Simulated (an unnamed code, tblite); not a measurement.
Series PdX2(CNMe)2: E(high spin) − E(low spin) (eV) at several levels, gas phase, relaxed structures; the unnamed code, xTB through tblite. Each state is relaxed at the level in the geometry column; the other columns are single points. Core potentials for Pd in the def2 sets, no spin–orbit coupling. xTB has no spin-polarisation term. Singlets are spin-restricted. Names give formal oxidation states. The structures are stationary points that may keep the symmetry of their start.

```csv
species,state,geometry,GFN1-xTB,GFN2-xTB,r2SCAN-D4/def2-TZVP,PBE0-D4/def2-TZVP
cis-PdBr2(CNMe)2 (C4H6Br2N2Pd),triplet − singlet,PBE0-D4/def2-SVP,1.74,1.53,1.62,1.65
trans-PdH2(CNMe)2 (C4H8N2Pd),triplet − singlet,PBE-D4/def2-SVP,2.49,2.68,1.64,1.76
trans-PdMe2(CNMe)2 (C6H12N2Pd),triplet − singlet,PBE-D4/def2-SVP,1.92,1.88,1.56,1.72
```

Problem. Estimate the column for PBE-D4/def2-TZVP.

Solution. cis-PdBr2(CNMe)2 (C4H6Br2N2Pd) 1.70; trans-PdH2(CNMe)2 (C4H8N2Pd) 1.65; trans-PdMe2(CNMe)2 (C6H12N2Pd) 1.59.

Over the 3 species that have every level, the mean is 2.05 at GFN1-xTB, 2.03 at GFN2-xTB, 1.65 at PBE-D4/def2-TZVP, 1.61 at r2SCAN-D4/def2-TZVP, 1.71 at PBE0-D4/def2-TZVP.

The unnamed code was a development build.
